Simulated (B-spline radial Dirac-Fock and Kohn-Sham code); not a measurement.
6p3/2 photoionisation of Ra near threshold

System: the Ra atom in the configuration [Rn] 7s2. The computed 6p3/2 threshold is 18.80 eV; without correlation, outer thresholds are uncertain by 1 to 2 eV.

The run's input, task.json:

```json
{"items": [{
  "Z": 88,
  "q": 0,
  "cfg": [[1, 0, 2], [2, 0, 2], [2, 1, 6], [3, 0, 2], [3, 1, 6], [3, 2, 10], [4, 0, 2], [4, 1, 6], [4, 2, 10], [4, 3, 14], [5, 0, 2], [5, 1, 6], [5, 2, 10], [6, 0, 2], [6, 1, 6], [7, 0, 2]],
  "A": 226,
  "rrms": 5.7211,
  "do": ["binding", "quiet", "photo", "scan"],
  "hv": [21.22, 40.81, 60, 80, 100, 150, 200, 300, 400, 600, 800, 1000, 1253.6, 1486.9, 2000, 2984.4, 4000, 5414.7, 6000, 8047.8, 9251.7, 12000, 15000, 17479.3, 22162.9, 30000, 40000, 59318.2, 80000, 100000, 150000, 200000]
}]}
```

Command: `python xray_run.py task.json out`

These are calculated numbers from a radial finite-basis atomic code; the model is independent-particle photoionisation in a Dirac-Hartree-Slater potential with a Latter tail, all multipoles, thresholds from Dirac-Fock ΔSCF. Interchannel coupling and autoionising resonances are not included, so magnitudes near threshold are approximate.

Question: How do σ and β run from threshold to 400 eV kinetic energy?

Answer: The cross section shows no minimum in this range. It is largest at the lowest energy, 23.4 Mb. β ranges from -0.27 (at 130.9 eV) to 1.99.

| kinetic energy (eV) | σ (Mb) | β |
| --- | --- | --- |
| 1.5 | 23.4 | 1.43 |
| 1.9 | 21.6 | 1.50 |
| 2.3 | 19.7 | 1.57 |
| 2.9 | 17.6 | 1.65 |
| 3.7 | 15.5 | 1.72 |
| 4.6 | 13.3 | 1.79 |
| 5.7 | 11.2 | 1.86 |
| 7.2 | 9.18 | 1.92 |
| 9.0 | 7.30 | 1.96 |
| 11.2 | 5.62 | 1.99 |
| 14.0 | 4.17 | 1.99 |
| 17.5 | 2.99 | 1.95 |
| 21.9 | 2.05 | 1.85 |
| 27.4 | 1.36 | 1.70 |
| 34.2 | 0.891 | 1.48 |
| 42.8 | 0.579 | 1.18 |
| 53.5 | 0.375 | 0.82 |
| 66.9 | 0.248 | 0.41 |
| 83.7 | 0.170 | 0.04 |
| 104.7 | 0.121 | -0.20 |
| 130.9 | 0.0887 | -0.27 |
| 163.6 | 0.0667 | -0.21 |
| 204.6 | 0.0514 | -0.07 |
| 255.8 | 0.0403 | 0.14 |
| 319.9 | 0.0311 | 0.36 |
| 400.0 | 0.0237 | 0.58 |
